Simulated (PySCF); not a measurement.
Species: ethyldichloroborane, C2H5BCl2.
Numbering: `[CH3:1][CH2:2][B:3]([Cl:4])[Cl:5]` (hydrogens: H6, H7, H8 on C1; H9, H10 on C2)

Level of theory: EOM-IP-CCSD/aug-cc-pVDZ in PySCF, restricted Hartree–Fock reference, 13 core orbitals frozen, non-relativistic, gas phase, PBE0-D3(BJ)/def2-SVP geometry.

The vertical ionisation energies are 11.26, 11.41, 11.85, 12.53, 12.78, 13.29, 13.35, 14.65 eV.

Task: Which Hartree–Fock orbital leads each hole, and what is its Koopmans value −ε?

Result: 
| leading hole (HF orbital) | Koopmans (eV) | EOM-IP-CCSD (eV) | change (eV) | one-hole share |
| --- | --- | --- | --- | --- |
| HOMO | 12.23 | 11.26 | -0.97 | 0.96 |
| HOMO-1 | 12.31 | 11.41 | -0.90 | 0.96 |
| HOMO-2 | 12.65 | 11.85 | -0.80 | 0.95 |
| HOMO-3 | 13.38 | 12.53 | -0.85 | 0.96 |
| HOMO-4 | 13.76 | 12.78 | -0.98 | 0.96 |
| HOMO-6 | 14.37 | 13.29 | -1.08 | 0.95 |
| HOMO-5 | 14.16 | 13.35 | -0.81 | 0.95 |
| HOMO-7 | 15.78 | 14.65 | -1.13 | 0.95 |

Task: Does the order of the lines follow the orbital energies?

Result: No: the HOMO-6 hole (13.29 eV) falls below the HOMO-5 hole (13.35 eV). The corrections run from -1.13 to -0.80 eV, with a mean of -0.94 eV over the 8 lines; no line lies above its Koopmans value. Koopmans values leave out both the relaxation of the orbitals and the change in correlation energy.

Task: At what kinetic energies would He I light (21.22 eV) eject these electrons?

Result: 9.96 eV (HOMO), 9.81 eV (HOMO-1), 9.37 eV (HOMO-2), 8.69 eV (HOMO-3), 8.44 eV (HOMO-4), 7.93 eV (HOMO-6), 7.87 eV (HOMO-5), 6.57 eV (HOMO-7).

Task: What total energy has the lowest final state, and which wavelength reaches it?

Result: E(CCSD) + ionisation energy = -1023.18229 + 0.41361 = -1022.76868 Eh, at the geometry of the initial state. The threshold wavelength is 1239.84 eV nm/11.26 eV = 110.1 nm.

Lines less than 0.15 eV apart could change places at a higher level. One root was sought for each valence orbital with −ε under 21 eV, eight at most, so deeper holes and satellites are missing; no vibrational structure.

Time: 5.9 min. Hardware: one thread of an Arm Neoverse V2 (shared host).

Conformer computed: `[CH3:1][CH2:2][B:3]([Cl:4])[Cl:5]`: C1–C2–B3–Cl4 1°.

One conformer stands for the species.
